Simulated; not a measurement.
`S=C[SiH2]Br` + `C=N` → `C=N[SiH2]Br` + `C=S` at 500 K and 1 bar (ligand exchange at the Si–C bond).

Computed with an electronic-structure code on PBE0-D4/def2-TZVP structures; ΔE is electronic, products minus reactants. CBS: MP2 limit from def2 TZ/QZ plus the TZ coupled-cluster correction, frozen cores. This one scheme is used for every species. For Br outer-core shells are correlated without core-valence functions, which leaves a few kJ/mol of doubt a bond. Scalar relativity is left out up to krypton. Each species was taken in one conformer, which may not be the lowest.

```
      species  CCSD(T)/CBS energy (Eh)  H − E (kJ/mol)  S (J/(mol·K))
`S=C[SiH2]Br`              -3300.04247           128.4          397.8
        `C=N`                -94.52360           124.2          249.5
`C=N[SiH2]Br`              -2957.59030           166.0          378.4
        `C=S`               -436.98974            83.9          252.6
```

H − E and S are ideal-gas, rigid-rotor, harmonic terms from PBE0-D4/def2-TZVP, for one conformer and one mirror image of each species. 1 Eh = 2625.50 kJ/mol, R = 8.31446 J/(mol·K).

Task: By hand: ΔE, ΔH, ΔS and ΔG.

Result: ΔE = (-2957.59030) + (-436.98974) − (-3300.04247) − (-94.52360) = -0.01397 Eh = -36.7 kJ/mol. Δ(H − E) = 166.0 + 83.9 − 128.4 − 124.2 = -2.7, so ΔH = -39.4 kJ/mol. ΔS = 378.4 + 252.6 − 397.8 − 249.5 = -16.3 J/(mol·K). ΔG = -39.4 − 500 × (-16.3)/1000 = -31.2 kJ/mol.

Task: By hand: the equilibrium constant, and the temperature at which ΔG would vanish if ΔH and ΔS stayed fixed.

Result: log₁₀ K = −ΔG/(RT ln 10) = 3.3. ΔG = 0 at ΔH/ΔS = 2417 K, though so small a ΔS makes that figure unsure.

ΔH outweighs TΔS. A doubt of 5 kJ/mol in ΔE shifts log₁₀ K by 0.5 here. Other conformers and mirror images would add mixing entropy, several J/(mol·K) or more a flexible species. Modes under 60 cm⁻¹, often nearly free rotors, make the harmonic entropy too high. These are equilibria of isolated gas molecules and say nothing of rates. Largest T1 diagnostic: 0.016 (customary marks: 0.02 for closed shells, 0.045 for open ones).

Wall-clock times of runs on species here (4 to 8 atoms): PBE0-D4/def2-TZVP relaxation (4 runs), 3.9 to 42 s each; PBE0-D4/def2-TZVP vibrational analysis (4 runs), 11 s to 3 min each. They ran on 2 to 4 threads of Arm Neoverse V1 or Arm Neoverse V2 (where recorded). Some hosts were shared with other jobs. The program was a development build.
